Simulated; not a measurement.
PBE against CCSD(T) for [MgF]+. Each level is taken at its own relaxed geometries (where no basis is named, def2-TZVP; correlated levels with the program's default frozen cores; DFT functionals carry a dispersion term only where D3 is named; B3LYP without a tag has the VWN-RPA local term).

The structure compared is the lowest at CCSD(T) among those that both levels reach and that pass the checks made (modes over 15 cm⁻¹, clear bonding, no singlet with degenerate open orbitals and, where defined, T1 under 0.022 for singlets or 0.03 for open shells and <S²> within 0.1 of the pure value). Its geometry at PBE:

```xyz
2

Mg    -0.4106    -0.4245    -0.6254
F      0.4106     0.4245     0.6254
```
Charge +1, spin multiplicity 1.

```csv
quantity,B3LYP/6-31G*,LDA/6-31G*,PBE,r2SCAN,B3LYP (VWN5),PBE0,CCSD(T)
mean F–Mg bond of the singlet (Å),1.703,1.697,1.720,1.703,1.706,1.700,[?]
highest mode of the singlet (cm⁻¹),832,831,777,817,807,818,[?]
```

Q: Estimate the withheld CCSD(T) values from the levels shown.

A: 
- mean F–Mg bond of the singlet (Å), CCSD(T): 1.702
- highest mode of the singlet (cm⁻¹), CCSD(T): 820

PBE − CCSD(T): mean F–Mg bond of the singlet (Å) +0.018; highest mode of the singlet (cm⁻¹) -42.

Singlets are unrestricted at B3LYP/6-31G*, LDA/6-31G*, PBE, r2SCAN, B3LYP (VWN5), PBE0, CCSD(T). CCSD(T) started from a stationary point reached with PBE0/def2-TZVP. Multiplicity 3 is left out (a loose contact at CCSD(T)). 

CCSD(T) is a level with limits of its own, so these are differences from it and not errors. Differences are taken before rounding.
CCSD(T): Frozen core orbitals: 2, fewer than the noble-gas cores hold.
Bonds are judged by distance (1.2 times the sum of covalent radii, 1.32 for bridging hydrogen, 1.5 where pieces are held stiffly; atoms across a flat four-ring of two O, N, S or halogen bridges, and doubly bridged s-block atoms, are not joined).
